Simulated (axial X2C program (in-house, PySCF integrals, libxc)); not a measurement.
**Ω levels of NBkO²⁺ from open-shell CI on f(δφ)4 f(π)0**

Computed with an axial X2C code built on PySCF integrals: two-component X2C with atomic mean-field Coulomb and Gaunt terms, basis N dyall-v2z, Bk dyall-v2z, O dyall-v2z (cores contracted in-house). Orbitals come from Hartree–Fock averaged over the configuration Bk f(δφ)4 f(π)0; CI then distributes these electrons over the f(δφ), f(π) shells of Bk.

N–Bk–O held linear, bonds 1.975 and 1.680 Å (the second held) (near the minimum of the configuration average).

Active spinors (ω > 0):

```json
{"shell": "f(δφ)", "ω": "5/2", "ε (eV)": "-20.95", "character": "100% Bk f"}
{"shell": "f(δφ)", "ω": "7/2", "ε (eV)": "-19.07", "character": "100% Bk f"}
{"shell": "f(δφ)", "ω": "5/2", "ε (eV)": "-18.95", "character": "100% Bk f"}
{"shell": "f(δφ)", "ω": "3/2", "ε (eV)": "-18.56", "character": "94% Bk f, 3% Bk d"}
{"shell": "f(π)", "ω": "1/2", "ε (eV)": "-12.82", "character": "31% Bk f, 26% N p, 17% O p"}
{"shell": "f(π)", "ω": "3/2", "ε (eV)": "-0.78", "character": "82% Bk f, 8% N p, 6% Bk p"}
```

Lowest levels of this model:

| Ω | energy (cm⁻¹) | g∥ | configuration |
| --- | --- | --- | --- |
| 0 | 0 | 0.00 | 100% f(δφ)4 |
| 1 | 1048 | 3.03 | 100% f(δφ)4 |
| 5 | 2443 | 12.70 | 100% f(δφ)4 |
| 4 | 4645 | 9.03 | 99% f(δφ)4 |
| 2 | 5269 | 6.02 | 99% f(δφ)4 |
| 6 | 5747 | 13.51 | 100% f(δφ)4 |
| 0 | 9995 | 0.00 | 100% f(δφ)4 |
| 1 | 12104 | 2.78 | 100% f(δφ)4 |
| 10 | 13356 | 21.31 | 100% f(δφ)4 |
| 5 | 15121 | 11.15 | 100% f(δφ)4 |
| 5 | 17182 | 10.19 | 100% f(δφ)4 |
| 0 | 17778 | 0.00 | 100% f(δφ)4 |
| 6 | 18257 | 12.48 | 100% f(δφ)4 |
| 0 | 18904 | 0.00 | 100% f(δφ)4 |
| 4 | 19269 | 7.82 | 99% f(δφ)4 |
| 1 | 19569 | 2.74 | 100% f(δφ)4 |
| 1 | 20640 | 1.38 | 100% f(δφ)4 |
| 7 | 20961 | 14.69 | 100% f(δφ)4 |
| 2 | 21143 | 4.23 | 99% f(δφ)4 |
| 0 | 21498 | 0.00 | 100% f(δφ)4 |
| 3 | 22009 | 5.36 | 97% f(δφ)4 |
| 2 | 25337 | 4.13 | 99% f(δφ)4 |
| 3 | 26481 | 7.93 | 100% f(δφ)3 f(π)1 |
| 4 | 28217 | 10.22 | 99% f(δφ)3 f(π)1 |

g∥ is the magnitude of 2⟨Lz + ge Sz⟩ for the +Ω component.

This point took 2.7 s on 1 thread of Arm Neoverse V1 (shared host).

Dynamic correlation is missing, so gaps between terms are too wide and other configurations may lie lower; the lowest level listed is that of this model, not necessarily the ground state. At most 6 roots were kept for each Ω > 0 (twice that for Ω = 0) within 3.5 eV of the lowest, so higher up levels can be missing between those listed; levels with Ω > 0 are doubly degenerate and listed once, Ω = 0 levels singly. Some active spinors are only partly of the character that their shell is named for, so the shell names and counts are nominal. States that fill the shells left empty in the average are placed too high. The molecule was held linear; bending was not examined.
